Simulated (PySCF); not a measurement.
This PySCF input asks for the NMR shieldings of `InChI=1S/C4H9FGeS/c1-6-4-7-3-2-5/h2-3H,4,6H2,1H3/b3-2+`; the geometry comes from GFN2-xTB.

```python
import basis_set_exchange as bse
import numpy as np
from pyscf import gto, dft
from pyscf.prop import nmr

atoms = """
C    -2.992086    0.165069    0.738407
Ge   -1.025219    0.121134    0.715006
C    -0.360316    0.843103   -1.017249
S     1.349522    1.466080   -0.934565
C     2.188078   -0.008947   -0.528044
C     3.465999   -0.030588   -0.182402
F     4.087318   -1.193743    0.090807
H    -3.351786    1.185890    0.638043
H    -3.398961   -0.421396   -0.081489
H    -3.377022   -0.241071    1.668982
H    -0.522298   -1.285879    0.895853
H    -0.428708    0.943076    1.818821
H    -0.951438    1.710597   -1.309150
H    -0.417150    0.115263   -1.826691
H     1.608918   -0.916170   -0.602687
H     4.117549    0.824010   -0.095052
"""
names = dict.fromkeys(["C", "Ge", "S", "F", "H"], "pcSseg-1")
basis = {el: gto.basis.parse(bse.get_basis(n, elements=[el], fmt="nwchem")) for el, n in names.items()}
mol = gto.M(atom=atoms, basis=basis, charge=0, verbose=0)
mf = dft.RKS(mol, xc="PBE0")
mf.grids.level = 2
mf.grids.alignment = dft.numint.BLKSIZE   # the property module wants whole blocks of grid points
mf.conv_tol = 1e-9
mf.kernel()

calc = nmr.RKS(mf)   # GIAO
C = mf.mo_coeff
Co = C[:, mf.mo_occ > 0]
resp = mf.gen_response(singlet=True, hermi=2)
def vind(x):   # induced exchange potential for any number of trial vectors
    d = np.einsum("pi,xij,qj->xpq", C, 2 * x.reshape(-1, C.shape[1], Co.shape[1]), Co, optimize=True)
    return np.einsum("xpq,pi,qj->xij", resp(d - d.transpose(0, 2, 1)), C, Co, optimize=True).ravel()
mo1, _ = nmr.rhf.solve_mo1(calc, with_cphf=vind)
sigma = calc.kernel(mo1)
for i, s in enumerate(sigma):   # ppm
    print("%2d %-2s %9.2f" % (i, mol.atom_pure_symbol(i), np.trace(s) / 3))
```

Q: Give the expected output.

A: 
```
 0 C     192.65
 1 Ge   1451.56
 2 C     166.99
 3 S     513.33
 4 C      67.23
 5 C      33.01
 6 F     294.90
 7 H      31.33
 8 H      31.44
 9 H      31.40
10 H      27.44
11 H      27.79
12 H      30.09
13 H      29.32
14 H      25.94
15 H      24.99
```

These numbers come from an equivalent density-fitted implementation of the same equations, which agrees with the script to about 0.01 ppm for H and up to a few tenths of a ppm for heavy atoms, so last digits may differ.

Relativistic effects, spin–orbit coupling among them, are left out; they matter for Ge and for the light atoms bonded to it.

Size and cost of the density-fitted run: 195 basis functions, 60 s wall time on 1 thread of an Arm Neoverse N1, shared host; peak memory 0.92 GiB.
